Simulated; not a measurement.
Species: H$_{2}$F$_{2}$, net charge 0, singlet state. SMILES: F.F
Geometry from a B3LYP-D3(BJ)/def2-TZVP optimisation:
```
F
H 1 0.9278
H 1 1.8048 2 113.32
F 3 0.9318 1 165.24 2 0.00
```

Property: vertical triplet-singlet gap (E(triplet) - E(singlet); each state is the SCF solution reached for its spin), in kcal/mol. Correlated levels leave the core frozen unless marked. UHF or UKS for open shells. Spin-orbit coupling is left out. Non-relativistic. CBS(X,Y): correlation extrapolated as X^-3; Hartree-Fock from the larger set. The bracket is a focal-point correction in the basis named.

```csv
level,program,vertical triplet-singlet gap (kcal/mol)
SVWN5/def2-TZVPD,unnamed code,217.1
PBE/def2-TZVPD,unnamed code,213.2
SCS-MP2/aug-cc-pVDZ,unnamed code,245.8
CCSD/def2-SVPD,unnamed code,?
CCSD/def2-TZVPPD,unnamed code,?
"RI-MP2/CBS(aug-cc-pVTZ,aug-cc-pVQZ)+[CCSD(T)-MP2]/aug-cc-pVTZ",unnamed code,245.5
```

Q: Complete the blanks.

A: 
- CCSD/def2-SVPD, vertical triplet-singlet gap (kcal/mol): 247.0
- CCSD/def2-TZVPPD, vertical triplet-singlet gap (kcal/mol): 242.5
